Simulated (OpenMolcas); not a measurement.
C2H5FNSi (SMILES C=C[Si](N)F): methods side by side

C2H5FNSi: 10 atoms, total charge 0, spin state doublet. As SMILES, `C=C[Si](N)F`. The coordinates come from a PBE0-D4/def2-TZVP relaxation. This is one conformer, not always the lowest.

Quantity: the vertical ionisation energy (to the singlet cation), in eV. The values are calculated.

```
                                level             kind     program  value (eV)  CPU time (all runs)
     UHF/6-31G* (spherical functions)     Hartree–Fock  OpenMolcas        7.64                 26 s
  USVWN5/6-31G* (spherical functions)              LDA  OpenMolcas        7.51                 88 s
U-revPBE/6-31G* (spherical functions)              GGA  OpenMolcas        7.47              2.1 min
   UBLYP/6-31G* (spherical functions)              GGA  OpenMolcas        7.30              2.1 min
U-r2SCAN/6-31G* (spherical functions)         meta-GGA  OpenMolcas        7.74              1.8 min
  UM06-L/6-31G* (spherical functions)         meta-GGA  OpenMolcas        7.55              1.7 min
 UM06-2X/6-31G* (spherical functions)  hybrid meta-GGA  OpenMolcas        7.84                 94 s
   UPBE0/6-31G* (spherical functions)    global hybrid  OpenMolcas        7.76                 82 s
```

The values span 7.30 to 7.84 eV. Spin contamination of the reference (⟨S²⟩ at least 0.1 too high) touches UHF/6-31G*. Times are those of the runs behind each value, whatever else they computed, on shared processors of several kinds: orders of magnitude only.

Run times: 16 timed runs behind this (inputs of 10 atoms) needed 6 s to 1.7 min of wall time each (median 43 s), on one thread of AMD EPYC 7R43 (Zen 3) or Intel Xeon 6975P-C (Granite Rapids). Launch command of the longest: `pymolcas run.input > run.log`. The hosts were shared with other jobs, which can slow a run.
